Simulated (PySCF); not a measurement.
A series of related molecules.

All values: PBE0/pcSseg-1 (PySCF) at PBE0-D3(BJ)/def2-SVP geometries, gas phase, one conformer each.

Problem. Rank by LUMO energy, lowest first.
A. `N(C)(C)[SiH2]N(C)CC(=C)C`
B. `C/N=C/CN(C)[SiH2]N(C)C`
C. `CN(C)[SiH2]N(C)CC1CC1`
D. `CB(C)CN(C)[SiH2]N(C)C`
E. `BCN(C)[SiH2]N(C)C`

Solution. E (-1.33 eV), D (-0.30 eV), B (0.03 eV), A (0.40 eV), C (1.23 eV).

Problem. Rank by HOMO–LUMO gap, lowest first.
A. `CN(C)[SiH2]N(C)CC1CC1`
B. `C=C(C)CN(C)[SiH2]N(C)C`
C. `C(B(C)C)N(C)[SiH2]N(C)C`
D. `BCN(C)[SiH2]N(C)C`
E. `C/N=C/CN(C)[SiH2]N(C)C`

Solution. D (4.79 eV), C (5.67 eV), E (6.35 eV), B (6.67 eV), A (7.43 eV).

All values together:

```tsv
SMILES	formula	μ (D)	HOMO (eV)	LUMO (eV)	lowest IAO charge (e)	highest IAO charge (e)	lowest Hirshfeld charge (e)	highest Hirshfeld charge (e)
BCN(C)[SiH2]N(C)C	C4H15BN2Si	1.17	-6.13	-1.33	-0.505 (N)	+0.959 (Si)	-0.170 (N)	+0.375 (Si)
CN(C)[SiH2]N(C)CC1CC1	C7H18N2Si	0.76	-6.20	1.23	-0.504 (N)	+0.957 (Si)	-0.169 (N)	+0.377 (Si)
CB(C)CN(C)[SiH2]N(C)C	C6H19BN2Si	0.83	-5.97	-0.30	-0.567 (C)	+0.956 (Si)	-0.195 (C)	+0.375 (Si)
C/N=C/CN(C)[SiH2]N(C)C	C6H17N3Si	0.82	-6.32	0.03	-0.507 (N)	+0.957 (Si)	-0.168 (N)	+0.377 (Si)
C=C(C)CN(C)[SiH2]N(C)C	C7H18N2Si	0.71	-6.27	0.40	-0.512 (N)	+0.960 (Si)	-0.168 (N)	+0.379 (Si)
```

Conformers: `[BH2:1][CH2:2][N:3]([CH3:4])[SiH2:5][N:6]([CH3:7])[CH3:8]` with H–B1–C2–N3 6° and -176°, B1–C2–N3–C4 68°, C2–N3–Si5–N6 -142°, N3–Si5–N6–C7 -141°; `[CH3:1][N:2]([CH3:3])[SiH2:4][N:5]([CH3:6])[CH2:7][CH:8]1[CH2:9][CH2:10]1` with C1–N2–Si4–N5 -51°, N2–Si4–N5–C6 -52°, Si4–N5–C7–C8 102°, N5–C7–C8–C9 89°; `[CH3:1][B:2]([CH3:3])[CH2:4][N:5]([CH3:6])[SiH2:7][N:8]([CH3:9])[CH3:10]` with C1–B2–C4–N5 -9°, B2–C4–N5–C6 -74°, C4–N5–Si7–N8 140°, N5–Si7–N8–C9 142°; `[CH3:1]/[N:2]=[CH:3]/[CH2:4][N:5]([CH3:6])[SiH2:7][N:8]([CH3:9])[CH3:10]` with N2–C3–C4–N5 128°, C3–C4–N5–C6 -69°, C4–N5–Si7–N8 50°, N5–Si7–N8–C9 -139°; `[CH2:1]=[C:2]([CH3:3])[CH2:4][N:5]([CH3:6])[SiH2:7][N:8]([CH3:9])[CH3:10]` with C1–C2–C4–N5 -126°, C2–C4–N5–C6 63°, C4–N5–Si7–N8 56°, N5–Si7–N8–C9 -130°.

Time and hardware: 5 timed runs behind this (PBE0/pcSseg-1 NMR shielding; inputs of 23 to 29 atoms) needed 48 to 95 s of wall time each (median 75 s), on one thread of Arm Neoverse V1 or Arm Neoverse V2. The hosts were shared, so the times are rough.
